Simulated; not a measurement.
Sg2+, 104 electrons, occupied as [Hg] 5f14 6p5 6d3 7s2 (not the ground configuration). All-electron calculation, Dirac Kohn-Sham, PBE, spin-unpolarised, spherical densities, finite nucleus; open shells fill j = l - 1/2 first; Fermi nuclear charge, rms radius 5.97 fm (estimated from 0.836 A^(1/3) + 0.57 fm). Program: a radial shooting solver on a logarithmic mesh with Libxc functionals.

Unscreened Slater integrals over Kohn-Sham orbitals (hartree). Large and small components are both included. Empty in this configuration: 6d5/2.

F0(7s1/2,7s1/2): 0.34496
F0(7s1/2,6d3/2): 0.38591
G2(7s1/2,6d3/2): 0.13420
F0(7s1/2,5f7/2): 0.43638
G3(7s1/2,5f7/2): 0.022333
F0(7s1/2,5f5/2): 0.43735
G3(7s1/2,5f5/2): 0.021450
F0(7s1/2,6d5/2): 0.37940
G2(7s1/2,6d5/2): 0.14700
F0(6d3/2,6d3/2): 0.46774
F2(6d3/2,6d3/2): 0.24932
F0(6d3/2,5f7/2): 0.58129
F2(6d3/2,5f7/2): 0.18161
G3(6d3/2,5f7/2): 0.065839
G5(6d3/2,5f7/2): 0.051252
F0(6d3/2,5f5/2): 0.58324
F2(6d3/2,5f5/2): 0.17720
G1(6d3/2,5f5/2): 0.073733
G3(6d3/2,5f5/2): 0.061388
F0(6d3/2,6d5/2): 0.45406
F2(6d3/2,6d5/2): 0.24134
G2(6d3/2,6d5/2): 0.24040
G4(6d3/2,6d5/2): 0.16056
F0(5f7/2,5f7/2): 1.0406
F2(5f7/2,5f7/2): 0.52393
F4(5f7/2,5f7/2): 0.34591
F6(5f7/2,5f7/2): 0.25560
F0(5f7/2,5f5/2): 1.0541
F2(5f7/2,5f5/2): 0.53067
F4(5f7/2,5f5/2): 0.35048
G2(5f7/2,5f5/2): 0.52942
G4(5f7/2,5f5/2): 0.34980
G6(5f7/2,5f5/2): 0.25857
F0(5f7/2,6d5/2): 0.55267
F2(5f7/2,6d5/2): 0.16247
F4(5f7/2,6d5/2): 0.081056
G1(5f7/2,6d5/2): 0.065096
G3(5f7/2,6d5/2): 0.054689
G5(5f7/2,6d5/2): 0.042956
F0(5f5/2,5f5/2): 1.0681
F2(5f5/2,5f5/2): 0.53818
F4(5f5/2,5f5/2): 0.35572
F0(5f5/2,6d5/2): 0.55435
F2(5f5/2,6d5/2): 0.15830
F4(5f5/2,6d5/2): 0.077825
G1(5f5/2,6d5/2): 0.059235
G3(5f5/2,6d5/2): 0.050873
G5(5f5/2,6d5/2): 0.040248
F0(6d5/2,6d5/2): 0.44173
F2(6d5/2,6d5/2): 0.23545
F4(6d5/2,6d5/2): 0.15711

Cost: the calculation behind this took 0.31 s (wall time) on one thread (processor not recorded).
